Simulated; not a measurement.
The same ligand exchange along the group O, S, Se.

Isolated molecules relaxed with PBE0-D4/def2-TZVP; ΔE leaves out vibrations. CCSD(T)/CBS adds triple-zeta CCSD(T) − MP2 to the extrapolated MP2 energy (def2 sets, frozen cores). This one scheme is used for every species. DFT in def2-TZVPP. B3LYP here is the variant with VWN-RPA as its local correlation; programs differ in this. Elements past krypton have def2 core potentials. For Se, Sn outer-core shells are correlated without core-valence functions, which leaves a few kJ/mol of doubt a bond. Scalar relativity is left out up to krypton. One conformer a species, not always the lowest.

```csv
reaction,CCSD(T)/def2-SVP (eV),B3LYP-D4 (eV)
`[OH][Sn]([F])([F])[F]` + dimethylamine → `C[N](C)[Sn]([F])([F])[F]` + H₂O,0.04,0.08
`[F][Sn]([F])([F])[SH]` + dimethylamine → `C[N](C)[Sn]([F])([F])[F]` + H₂S,0.48,0.60
`[F][Sn]([F])([F])[SeH]` + dimethylamine → `C[N](C)[Sn]([F])([F])[F]` + H₂Se,0.67,0.83
```

(1) Give the CCSD(T)/CBS values in the same order. (Estimate.)

Largest T1 diagnostic: 0.015, for `[OH][Sn]([F])([F])[F]`.

Answers

(1) The program gave: 0.02, 0.53, 0.75 eV.

Wall-clock times of runs on species here: PBE0-D4/def2-TZVP vibrational analysis (8 runs), 0.8 s to 1.9 min each. They ran on 2 to 4 threads of various AMD EPYC and Arm Neoverse processors (where recorded), plus one NVIDIA H100 GPU for one of the runs. Some shared hosts and GPUs; development build.
